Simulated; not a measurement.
`[CH3][Y]([NH2])[F]` and `[CH3][Y]([NH2])[NH2]` differ in one atom or group.

PBE0-D4/def2-TZVP geometries, multiplicity 1. Each molecule was computed in one conformer, which needn't be the lowest.

Elements past krypton have def2 core potentials.

| property | `[CH3][Y]([NH2])[F]` |
| --- | --- |
| HOMO energy (B3LYP/def2-TZVPP) / eV | -6.38 |
| size of the dipole moment (ωB97M-V/def2-TZVPP) / D | 1.88 |
| LUMO energy (PBE/def2-TZVPP) / eV | -2.46 |
| LUMO energy (PBE0/def2-TZVPP) / eV | -1.69 |
| HOMO energy (ωB97M-V/def2-TZVPP) / eV | -8.89 |
| HOMO–LUMO gap (PBE0/def2-TZVPP) / eV | 4.91 |

Give the same properties after the change, and the shifts. (Best estimate.)

The program gave:
| property | `[CH3][Y]([NH2])[NH2]` | shift |
| --- | --- | --- |
| HOMO energy (B3LYP/def2-TZVPP) / eV | -6.08 | 0.30 |
| size of the dipole moment (ωB97M-V/def2-TZVPP) / D | 1.51 | -0.37 |
| LUMO energy (PBE/def2-TZVPP) / eV | -2.05 | 0.41 |
| LUMO energy (PBE0/def2-TZVPP) / eV | -1.31 | 0.38 |
| HOMO energy (ωB97M-V/def2-TZVPP) / eV | -8.59 | 0.30 |
| HOMO–LUMO gap (PBE0/def2-TZVPP) / eV | 5.00 | 0.09 |

With PBE0 the HOMO rises by 0.31 eV and the LUMO rises by 0.38 eV, so the gap widens by about 0.07 eV. PBE moves the HOMO by 0.29 eV and ωB97M-V by 0.30 eV. Dipoles are sizes alone; their direction can turn.

B3LYP here is the variant with VWN-RPA as its local correlation; programs differ in this.

Wall-clock times of runs on species here (9 to 11 atoms): PBE0-D4/def2-TZVPP single point (2 runs), 2.1 to 2.6 s each; B97M-V/def2-TZVPP single point (2 runs), 8 to 10 s each; PBE0-D4/def2-TZVP relaxation (2 runs), 19 to 45 s each; PBE0-D4/def2-TZVP vibrational analysis (2 runs), 75 s to 1.9 min each. They ran on 4 threads of Arm Neoverse V1. The hosts were shared with other jobs. The program was a development build.
